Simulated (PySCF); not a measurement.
**Worked example: oscillator strength and radiative lifetime**

In(H)2(F)(OH2) (FH4InO), SMILES O.[F][InH2] (of its parts, which are bonded in the computed structure), neutral, multiplicity 1.

Coordinates come from a B3LYP-D3(BJ)/def2-SVP optimisation. The def2 effective core potentials stand for the cores of In; spin–orbit coupling is left out.

TDA-PBE0/def2-SVPD run with PySCF 2.14.0 puts the first singlet state with f over 0.02 at 7.70 eV (vertical), with the transition dipole (-0.355, -0.570, -0.251) in atomic units.

### Question
Find the oscillator strength, the wavelength and the radiative lifetime that this transition would have in vacuum if emission retraced absorption.

### Answer

|μ|² = 0.5139 au, so |μ| = 1.82 D. ΔE = 7.70/27.211 = 0.2830 hartree. f = (2/3) ΔE |μ|² = 0.097 (the program prints 0.097).
λ = 1239.84/7.70 = 161 nm; ν = 62105 cm⁻¹.
Einstein's coefficient A = 0.6670 ν² f s⁻¹ (ν in cm⁻¹) = 2.5e8 s⁻¹, so τ = 1/A = 4.0 ns. This state is S4; the lower singlets have f = 0.002, 0.001, 0.007. The figure is the radiative limit of this one transition; relaxation, internal conversion, crossing to triplets and a medium change what is measured.
